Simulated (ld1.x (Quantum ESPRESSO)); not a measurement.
# Ru: RRKJ pseudisation with LDA (PZ), scalar-relativistic reference atom.

The input file (ld1.x (Quantum ESPRESSO) 7.5):

```
&input
   title='Ru', zed=44., rel=1, dft='PZ', iswitch=3,
   config='[Kr] 4d7 5s1 5p0',
   nld=3, rlderiv=4.05, eminld=-2.0, emaxld=5.0, deld=0.02
 /
 &inputp
   pseudotype=2, tm=.false., rho0=0.02, lloc=-2, rcloc=3.60,
   nlcc=.true., rcore=1.80,
   file_pseudopw='Ru.UPF', file_wfcaegen='ae.wfc', file_wfcncgen='nc.wfc', file_beta='beta', file_chi='chi'
 /
3
5S  1  0   1.00   0.00  2.15  2.15  0.0
5P  2  1   0.00   0.00  3.75  3.75  0.0
4D  3  2   7.00   0.00  1.80  1.80  0.0
 &test
   configts(1)='4d7 5s1 5p0'
 /
```

Command:

```bash
ld1.x < Ru.in > Ru.out
```

Output (shortened: banner, matrices, multipoles, cross overlaps and the repeated all-electron block are left out):

```
[... start of the log left out ...]
     s(3P/3P) =  1.000000  <r> =   0.4036  <r2> =    0.1894  r(max) =   0.3555
     s(4S/4S) =  1.000000  <r> =   1.0176  <r2> =    1.1752  r(max) =   0.9078
     s(4P/4P) =  1.000000  <r> =   1.1275  <r2> =    1.4608  r(max) =   0.9785
     s(3D/3D) =  1.000000  <r> =   0.3844  <r2> =    0.1770  r(max) =   0.3022
     s(4D/4D) =  1.000000  <r> =   1.7064  <r2> =    3.6581  r(max) =   1.2102
     s(5S/5S) =  1.000000  <r> =   3.3368  <r2> =   12.8661  r(max) =   2.7273
     s(5P/5P) =  1.000000  <r> =   5.0236  <r2> =   30.1497  r(max) =   3.8221

     ------------------------ End of All-electron run ------------------------

     --------------------- Generating NC pseudopotential ---------------------

      Generating local potential from pseudized AE potential:
      Matching radius rcloc =   3.6000
      Enforcing V''(0)=0 (lloc=-2)

      Local pseudo, rcloc= 3.636 Estimated cut-off energy=     2.39 Ry

      Computing core charge for nlcc:

       r > 1.81 : true rho core
       r < 1.81 : rho core = a sin(br)/r    a=   2.10  b=   1.52

      Integrated core pseudo-charge :   3.12
     Message from routine compute phi:
     negative determinant

      ld=   0.471335 f2ae -0.618465 faenor  0.152695
           0        1234        1233   101.06969881136041

 %%%%%%%%%%%%%%%%%%%%%%%%%%%%%%%%%%%%%%%%%%%%%%%%%%%%%%%%%%%%%%%%%%%%%%%%%%%%%%
     Error in routine compute_chi (1):
     n is too large
 %%%%%%%%%%%%%%%%%%%%%%%%%%%%%%%%%%%%%%%%%%%%%%%%%%%%%%%%%%%%%%%%%%%%%%%%%%%%%%

     stopping ...
```

The run stopped because the Bessel-function wave could not be built (negative determinant in compute_phi), and the routine for χ then failed on it.

The run took about 0.11 s on one core of a shared server CPU.
